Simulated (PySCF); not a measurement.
A GIAO shielding run with PySCF (density fitting, non-relativistic, gas phase) on `NC[C@H]1CC[Si]1(N)N`, C4H13N3Si:

```
$ OMP_NUM_THREADS=1 python probes_run.py task.json out

{"job": {"kind": "nmr", "xc": "PBE0", "basis": "pcSseg-1"}, "charge": 0, "multiplicity": 1}
N      2.193620    -1.484759     0.260691
C      1.870661    -0.201301    -0.338372
C      0.729353     0.549936     0.348804
C      0.251332     1.793054    -0.433404
C     -1.151448     1.332335    -0.884078
Si    -1.000501    -0.250941     0.196270
N     -1.074204    -1.829298    -0.499297
N     -1.846607    -0.411017     1.691292
H      1.362641    -2.068970     0.257533
H      2.451444    -1.345438     1.233210
H      2.782186     0.407516    -0.325406
H      1.608118    -0.384135    -1.384746
H      1.052905     0.803852     1.361299
H      0.908408     2.033024    -1.269157
H      0.193058     2.669713     0.210950
H     -1.197760     1.164004    -1.958813
H     -1.933120     2.050633    -0.643703
H     -1.929569    -2.351129    -0.412753
H     -0.670727    -1.969935    -1.410422
H     -2.741062    -0.871220     1.688287
H     -1.867649     0.381018     2.311344
```

Hardware: 1 thread of an Arm Neoverse N1, shared host. The job also computes population analyses, field gradients, ring-centre shieldings.

Task: How large is the calculation?

Result: 72 electrons, 208 basis functions and 1087 auxiliary functions.

Task: How long does it take, and how much memory does it need?

Result: 74 s of wall time, with 13 SCF cycles and 4 response iterations; peak memory 1 GiB. Times on a shared host scatter by some tens of per cent.
